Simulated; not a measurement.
Input:

Input:
```yaml
crystal:
  periodic: [false, false, false]
  atoms:
    - {symbol: Si, position_ang: [-0.01747651, 0.01787335, 0.74815160]}
    - {symbol: Cl, position_ang: [1.14481131, 1.35055980, -0.31392892]}
    - {symbol: Cl, position_ang: [-1.13041889, -1.36527904, -0.30219592]}
basis:
  gaussian:
    orbitals: def2-TZVP
hamiltonian:
  xc: {name: PBE}
magnetization: {spin_polarized: true, initial_magnetization: 2}
relax: {f_tol: 0.003, max_steps: 100}
```

Predict the final energy.

-1209.39778 Eh (PBE/def2-TZVP). The basis has 111 functions.

This is an excited triplet: at this geometry the singlet lies 2.12 eV lower at RI-MP2/CBS(aug-cc-pV(T+d)Z,aug-cc-pV(Q+d)Z)+[CCSD(T)-MP2]/aug-cc-pV(T+d)Z.
